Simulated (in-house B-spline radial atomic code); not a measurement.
Orbital energies and mean radii along the 66-electron series, configuration [Kr] 4d10 4f14 5s2 5p4. The effective charge is n√(-2ε), a non-relativistic measure. Computed with an all-electron radial atomic-structure program (B-spline basis): Dirac-Hartree-Fock, average of the configuration, finite nuclei.

| ion | Z | energy of 5p3/2 (Eh) | mean radius of 5p3/2 (bohr) | energy of 4d5/2 (Eh) | mean radius of 4d5/2 (bohr) | energy of 4f7/2 (Eh) | mean radius of 4f7/2 (bohr) | effective charge of 5p3/2 |
| --- | --- | --- | --- | --- | --- | --- | --- | --- |
| W8+ | 74 | -5.8109 | 1.1786 | -14.198 | 0.51552 | -6.154 | 0.58666 | 17.045 |
| Re9+ | 75 | -6.6995 | 1.1327 | -15.678 | 0.50355 | -7.3529 | 0.56192 | 18.302 |
| Os10+ | 76 | -7.6363 | 1.0906 | -17.235 | 0.49202 | -8.6269 | 0.53982 | 19.54 |
| Ir11+ | 77 | ? | ? | ? | ? | ? | ? | ? |
| Pt12+ | 78 | ? | ? | ? | ? | ? | ? | ? |
| Au13+ | 79 | -10.728 | 0.98325 | -22.344 | 0.45996 | -12.882 | 0.48512 | 23.16 |
| Hg14+ | 80 | -11.85 | 0.9525 | -24.189 | 0.45008 | -14.44 | 0.46981 | 24.341 |
| Tl15+ | 81 | -13.018 | 0.92381 | -26.102 | 0.44059 | -16.067 | 0.45564 | 25.513 |
| Pb16+ | 82 | ? | ? | ? | ? | ? | ? | ? |
| Bi17+ | 83 | -15.488 | 0.87177 | -30.135 | 0.42267 | -19.522 | 0.43016 | 27.828 |
| Po18+ | 84 | -16.79 | 0.84807 | -32.252 | 0.41422 | -21.349 | 0.41864 | 28.974 |
| At19+ | 85 | -18.137 | 0.82573 | -34.436 | 0.40609 | -23.242 | 0.40781 | 30.114 |

(1) Fill in the row of Ir11+.

(2) Fill in the row of Pt12+.

(3) Fill in the row of Pb16+.

(4) How does the screening of 5p3/2 change?

Answers

(1) energy of 5p3/2 (Eh): -8.6203; mean radius of 5p3/2 (bohr): 1.052; energy of 4d5/2 (Eh): -18.866; mean radius of 4d5/2 (bohr): 0.48091; energy of 4f7/2 (Eh): -9.974; mean radius of 4f7/2 (bohr): 0.51988; effective charge of 5p3/2: 20.761.

(2) energy of 5p3/2 (Eh): -9.651; mean radius of 5p3/2 (bohr): 1.0163; energy of 4d5/2 (Eh): -20.569; mean radius of 4d5/2 (bohr): 0.47023; energy of 4f7/2 (Eh): -11.393; mean radius of 4f7/2 (bohr): 0.50174; effective charge of 5p3/2: 21.967.

(3) energy of 5p3/2 (Eh): -14.231; mean radius of 5p3/2 (bohr): 0.89696; energy of 4d5/2 (Eh): -28.085; mean radius of 4d5/2 (bohr): 0.43146; energy of 4f7/2 (Eh): -17.761; mean radius of 4f7/2 (bohr): 0.44246; effective charge of 5p3/2: 26.674.

(4) Z less the effective charge goes from 56.95 at Z = 74 to 54.89 at Z = 85; as the effective charge is taken from the energy by the non-relativistic formula, relativistic binding enters this too.

Timing: 12 timed runs behind this took 1.1 to 1.6 s of wall time each (median 1.4 s), on one thread (processor not recorded).
